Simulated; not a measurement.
Results of a calculation; reference values are marked as such.
Ir4+, 73 electrons, occupied as [Kr] 4d10 4f14 5s1.5 5p6 5d5 6d0.5 (fractional occupations, a model configuration). Level of theory: Dirac Kohn-Sham, SOGGA, spin-unpolarised, spherical densities, point nucleus; open shells are shared between the two j in proportion to 2j + 1 (a radial shooting solver on a logarithmic mesh with Libxc functionals).

Normalised radial functions P(r) = r R(r) (large component), r in bohr:

r,5p3/2
0.002259,0.0059
0.003087,0.0104
0.004183,0.0179
0.005715,0.0307
0.007808,0.0514
0.01067,0.0833
0.01446,0.1280
0.01975,0.1866
0.02698,0.2479
0.03657,0.2837
0.04996,0.2497
0.06825,0.0977
0.09324,-0.1598
0.1264,-0.3760
0.1726,-0.3248
0.2358,0.0946
0.3222,0.5416
0.4366,0.4659
0.5965,-0.2201
0.815,-0.9329
1.113,-1.0824
1.509,-0.7203
2.061,-0.2814
2.816,-0.0598
3.817,-0.0063
5.214,-0.0002
7.123,0.0000
9.732,0.0000

5p3/2: eigenvalue -101.74 eV, 3 radial nodes at r = 0.0776, 0.223, 0.548 bohr, <r> = 1.13 bohr, 90 % of the charge inside 1.63 bohr.

Run time: the run behind this took 0.27 s of wall time on one thread (processor not recorded).
